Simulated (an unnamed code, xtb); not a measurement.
Isomers of C5H3F3 in order of energy

3 gas-phase structures of C5H3F3, from a drawn sample of its isomers (lower ones may exist). Each was relaxed with GFN2-xTB:

A. `C#CC(=C)C(F)(F)F`, a singlet
B. `C#C/C=C\C(F)(F)F`, a singlet
C. `C#C/C=C/C(F)(F)F`, a singlet

Which do you expect lowest at r2SCAN-D4/def2-SVP, and how would the others follow?

Calculated order at r2SCAN-D4/def2-SVP: C (0.0), A (1.5), B (2.4) kcal/mol. Less than 1 kcal/mol parts A and B, so the order within that pair means little.

Energies above the lowest of each column, in kcal/mol; the last columns are at PBE0-D3(BJ)/def2-SVP geometries:

```tsv
structure	GFN2-xTB	HF/STO-3G	r2SCAN-D4/def2-SVP	PBE0-D3(BJ)/def2-SVP	CCSD(T)/def2-SVP + ΔMP2/def2-TZVPP
C	0.0	0.0	0.0	0.0	0.0
A	1.7	0.3	1.5	1.5	1.1
B	1.3	1.7	2.4	2.3	2.4
```

Every level run on C puts it lowest or level with the lowest. B keeps a small imaginary mode. ΔMP2 is the change of the MP2 energy from the smaller to the larger basis.

Programs: unnamed code, xtb 6.7.1.

Wall times with 11 atoms in the input: unnamed code (15 runs), 0.47 to 66 s each. They ran on 2 threads of AMD EPYC 7R43 (Zen 3). The times give a sense of scale. The hosts were shared, so the times are rough. The unnamed code was a development build.
